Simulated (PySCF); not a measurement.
Several orderings of computed values.

Species are written as SMILES; each is one conformer at its optimised geometry, gas phase, non-relativistic unless stated. Electronic properties by PySCF.

The conformers computed, where there is a choice (atom-mapped SMILES and torsion angles):
- `[F:1][CH:2]([F:3])[c:4]1[cH:5][cH:6][s:7][cH:8]1`: F1–C2–C4–C5 49°
- `[BH2:1][CH2:2][N:3]([CH3:4])[SiH2:5][N:6]([CH3:7])[CH3:8]`: B1–C2–N3–C4 68°, C2–N3–Si5–N6 -142°, N3–Si5–N6–C7 -141°
- `[CH3:1][CH2:2][O:3][SiH2:4][SiH2:5][PH2:6]`: C1–C2–O3–Si4 180°, C2–O3–Si4–Si5 180°, O3–Si4–Si5–P6 179°, H–P6–Si5–Si4 47°, H–P6–Si5–Si4 -47°
- `[CH2:1]1[CH2:2][CH:3]1[CH:4]1[CH2:5][CH2:6]1`: C2–C3–C4–C5 109°
- `[CH3:1][O:2][SiH2:3][PH:4][SiH2:5][CH3:6]`: C1–O2–Si3–P4 -57°, O2–Si3–P4–Si5 168°, Si3–P4–Si5–C6 44°

Question: Rank by vertical ionisation energy, highest first (ΔSCF CAM-B3LYP/def2-SVPD at PBE0-D3(BJ)/def2-SVP geometries).
A. `FC(F)C1=CSC=C1`
B. `C1=CCCCC1`
C. `C#CC(C)(C)C`
D. `CN([SiH2]N(CB)C)C`

Answer: C (9.98 eV), A (9.33 eV), B (9.01 eV), D (8.03 eV).

Question: Rank by static isotropic polarisability, lowest first (CAM-B3LYP/def2-SVPD at PBE0-D3(BJ)/def2-SVP geometries).
A. `BCN(C)[SiH2]N(C)C`
B. `C1=CCCCC1`
C. `[H][Si](OCC)(OCC)OCC`
D. `FC(F)c1ccsc1`
E. `CCO[SiH2][SiH2]P`

Answer: B (69.0 au), D (75.3 au), A (107.8 au), C (110.9 au), E (116.6 au).

Q: Give the two extremes of that set as polarisability volumes in Å³.

A: `C1=CCCCC1`: 10.22 Å³; `CCO[SiH2][SiH2]P`: 17.28 Å³.

Question: Rank by HOMO–LUMO gap, highest first (CAM-B3LYP/def2-SVPD at PBE0-D3(BJ)/def2-SVP geometries).
A. `s1cc(C(F)F)cc1`
B. `CO[SiH2]P[SiH2]C`
C. `[H][Si](OCC)(OCC)OCC`
D. `C1CC1C1CC1`
E. `C1CCCC=C1`
F. `CN([SiH2]N(CB)C)C`
G. `CCO[SiH2][SiH2]P`

Answer: C (10.90 eV), D (10.28 eV), E (9.54 eV), B (9.27 eV), G (9.08 eV), A (8.82 eV), F (7.24 eV).

Question: Rank by HOMO energy, highest first (CAM-B3LYP/def2-SVPD at PBE0-D3(BJ)/def2-SVP geometries).
A. `C#CC(C)(C)C`
B. `CO[SiH2]P[SiH2]C`
C. `BCN(C)[SiH2]N(C)C`
D. `C1CC=CCC1`

Answer: C (-7.50 eV), D (-8.17 eV), B (-8.44 eV), A (-9.04 eV).

Q: Give the two extremes of that set in hartree.

A: `C#CC(C)(C)C`: -0.332 Eh; `BCN(C)[SiH2]N(C)C`: -0.276 Eh.

Question: Rank by lowest singlet excitation, lowest first (TDDFT CAM-B3LYP/def2-SVPD at PBE0-D3(BJ)/def2-SVP geometries).
A. `FC(F)c1ccsc1`
B. `[H][Si](OCC)(OCC)OCC`
C. `BCN(C)[SiH2]N(C)C`
D. `C1CC1C1CC1`
E. `C1=CCCCC1`
F. `CO[SiH2]P[SiH2]C`

Answer: C (3.96 eV), A (5.87 eV), F (6.11 eV), E (6.60 eV), D (7.36 eV), B (7.98 eV).

Question: Rank by lowest triplet excitation (Tamm–Dancoff), highest first (TDA CAM-B3LYP/def2-SVPD at PBE0-D3(BJ)/def2-SVP geometries).
A. `C1CC1C1CC1`
B. `FC(F)c1ccsc1`
C. `BCN(C)[SiH2]N(C)C`
D. `C1=CCCCC1`
E. `[H][Si](OCC)(OCC)OCC`

Answer: E (7.75 eV), A (7.23 eV), D (4.29 eV), B (3.82 eV), C (3.71 eV).

Time and hardware: 8 timed runs behind this (TDDFT CAM-B3LYP/def2-SVPD; inputs of 12 to 26 atoms) needed 54 s to 7.2 min of wall time each (median 1.8 min), on 1 to 2 threads of AMD EPYC 9R45 or Arm Neoverse V2 (where recorded). Some hosts were shared, so the times are rough.
